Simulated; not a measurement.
A set of 12 reactions (redistribution), with CCSD(T)/CBS values in kJ/mol:

```
                                                                                                 reaction      ΔE
                                      `C[SiH2]OCF` + `[SiH3]C[SiH2]Cl` → `C[SiH2]C[SiH3]` + `FCO[SiH2]Cl`     0.6
                                      `C[N]([SiH3])[ZnH]` + `C#CB(C)C` → `C[B](C)[ZnH]` + `C#CN(C)[SiH3]`   168.6
                              `[GaH2][BH][SiH2]I` + `N/C=C/[SiH3]` → `N/C=C\[SiH2]I` + `[SiH3][BH][GaH2]`    13.4
                        `[CH3][Al]([SiH3])[SH]` + `O[BH][GeH3]` → `[CH3][Al]([SiH3])[BH]O` + `[SH][GeH3]`   116.6
                                     `O[Si](F)(S)S` + `FC[SiH2][SiH3]` → `O[SiH](S)S` + `FC[SiH2][SiH2]F`    32.3
                                 `CC[O][GaH][F]` + `[SiH3]C[SiH2]Cl` → `CC[O][GaH2]` + `F[SiH2]C[SiH2]Cl`   -34.2
                  `[CH3][Al]([SiH3])[SH]` + `N[SiH2][TeH]` → `[CH3][Al]([NH2])[SH]` + `[SiH3][SiH2][TeH]`   -39.7
          `F[SiH](S)[GaH2]` + `[NH2][Mo](=[O])([OH])=[S]` → `N[SiH](S)[GaH2]` + `[O]=[Mo]([OH])([F])=[S]`    39.6
`[CH3][Al]([SiH3])[SH]` + `[F][Sn]([F])([F])[SiH3]` → `[F][Al]([SiH3])[SH]` + `[CH3][Sn]([F])([F])[SiH3]`  -122.9
                                              `CC[O][GaH][F]` + `B[SiH2]F` → `[F][GaH][F]` + `B[SiH2]OCC`    21.4
                         `[CH3][Ge]([NH2])([NH2])[NH2]` + `CB(C)N` → `[NH2][GeH]([NH2])[NH2]` + `CCB(C)N`    54.4
                                              `F[SiH](S)[GaH2]` + `BCCI` → `BC[CH2][GaH2]` + `F[SiH](S)I`   -97.6
```

Program: an electronic-structure code. Geometries: PBE0-D4/def2-TZVP. ΔE: electronic, gas phase. CCSD(T)/CBS adds triple-zeta CCSD(T) − MP2 to the extrapolated MP2 energy (def2 sets, frozen cores). This one scheme is used for every species. Double bonds are as drawn, so ΔE can hold a change between cis and trans. Functionals use def2-TZVPP. B3LYP here is the variant with VWN-RPA as its local correlation; programs differ in this. def2 core potentials past Kr. For Ga, Ge, I, Mo, Sn, Te outer-core shells are correlated without core-valence functions, which leaves a few kJ/mol of doubt a bond. Scalar relativity is left out up to krypton. One conformer a species, not always the lowest. Close contacts that the SMILES don't draw, and that count in the energies: I···B 2.59 Å in `[GaH2][BH][SiH2]I`; Ga···S 2.70 Å in `N[SiH](S)[GaH2]`.

Question: Give the mean, mean absolute and largest difference (level minus CCSD(T)/CBS, kJ/mol) for: PBE-D4, r2SCAN-D4, B3LYP-D4, ωB97X-V, r2SCAN, B3LYP, HF/def2-TZVPP, SCS-MP2/def2-TZVPP, CCSD/def2-TZVPP, HF/def2-QZVPP, SCS-MP2/def2-QZVPP, HF/CBS(def2), MP2/CBS(def2), CCSD/CBS(def2). (Best estimate.)

Answer: The calculation gave: 
| level | mean | mean absolute | largest |
| --- | --- | --- | --- |
| PBE-D4 | -1.3 | 8.3 | -24.3 |
| r2SCAN-D4 | -1.0 | 4.2 | -17.0 |
| B3LYP-D4 | -1.4 | 4.7 | -15.0 |
| ωB97X-V | -2.1 | 5.0 | -13.0 |
| r2SCAN | -0.8 | 4.2 | -16.8 |
| B3LYP | -0.9 | 5.9 | 17.0 |
| HF/def2-TZVPP | -1.4 | 8.5 | -36.1 |
| SCS-MP2/def2-TZVPP | 0.3 | 2.1 | 6.1 |
| CCSD/def2-TZVPP | -0.1 | 3.0 | -7.1 |
| HF/def2-QZVPP | -1.3 | 9.0 | -36.1 |
| SCS-MP2/def2-QZVPP | 0.1 | 1.9 | 5.1 |
| HF/CBS(def2) | -1.3 | 9.1 | -36.1 |
| MP2/CBS(def2) | 0.2 | 3.5 | -11.4 |
| CCSD/CBS(def2) | -0.5 | 1.6 | -6.9 |

The largest T1 diagnostic in the set is 0.025, for `[O]=[Mo]([OH])([F])=[S]` (customary mark 0.02).

CCSD(T)/CBS is a level of theory with its own doubt, and the functionals carry their triple-zeta basis error, so these figures describe this set and don't rank the functionals.

Wall times of runs on species here (4 to 15 atoms): PBE-D4/def2-TZVPP single point (43 runs), 0.65 to 4.7 s each on 2 to 4 threads; B3LYP-D4/def2-TZVPP single point (43 runs), 0.95 to 10 s each on 2 to 4 threads; wB97X-V/def2-TZVPP single point (43 runs), 1.8 to 14 s each on 2 to 4 threads; MP2/def2-QZVPP single point (39 runs), 3.4 to 54 s each on 2 to 4 threads, plus one NVIDIA H100 GPU for 2 of the runs; PBE0-D4/def2-TZVP relaxation (43 runs), 4.8 s to 3.3 min each on 2 to 4 threads, plus one NVIDIA H100 GPU for 2 of the runs; PBE0-D4/def2-TZVP vibrational analysis (38 runs), 9 s to 5.4 min each on 2 to 4 threads, plus one NVIDIA H100 GPU for one of the runs. They ran on various AMD EPYC, Arm Neoverse and Intel Xeon processors (where recorded). Some hosts and some GPUs were shared, and the program was a development build.
